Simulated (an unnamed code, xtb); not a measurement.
One start relaxed at several levels (xtb for GFN2-xTB, else the unnamed code in def2-TZVP; correlated levels with the program's default frozen cores; the unnamed code runs restricted): SiF3(OH), start shape: tetrahedral.

```xyz
6

Si    -0.2259     0.2868     0.1876
F      0.3018     1.4055     1.3652
F     -0.4868     1.0984    -1.2920
F     -1.6835    -0.4381     0.7040
O      1.0285    -0.9832    -0.0379
H      1.0658    -1.3693    -0.9269
```
Charge 0, spin multiplicity 1.

MP2 started from a stationary point reached with PBE0/def2-TZVP. Bonds are judged by distance (1.2 times the sum of covalent radii, 1.32 for bridging hydrogen, 1.5 where pieces are held stiffly; atoms across a flat four-ring of two O, N, S or halogen bridges, and doubly bridged s-block atoms, are not joined).

```
level     first stationary point  lowering from it (kcal/mol)          final structure  point group  F–Si bonds (Å)  O–Si bonds (Å)  O–H bonds (Å)  lowest mode (cm⁻¹)  rough cost (core-s, shared machine)
--------  ----------------------  ---------------------------  -----------------------  -----------  --------------  --------------  -------------  ------------------  -----------------------------------
GFN2-xTB                 minimum                          0.0  same bonds, tetrahedral           Cs  1.571 to 1.581           1.588          0.954                 145                                    -
PBE                      minimum                          0.0  same bonds, tetrahedral           Cs  1.583 to 1.591           1.622          0.969                 138                                   90
PBE0                     minimum                          0.0  same bonds, tetrahedral           Cs  1.565 to 1.572           1.604          0.958                 138                                  200
MP2                      minimum                          0.0  same bonds, tetrahedral           Cs             ___             ___            ___                 145       500 (from a pre-relaxed start)
```

Problem. Estimate the withheld MP2 entries.

Solution. 
- MP2, F–Si bonds (Å): 1.569 to 1.576
- MP2, O–Si bonds (Å): 1.611
- MP2, O–H bonds (Å): 0.961
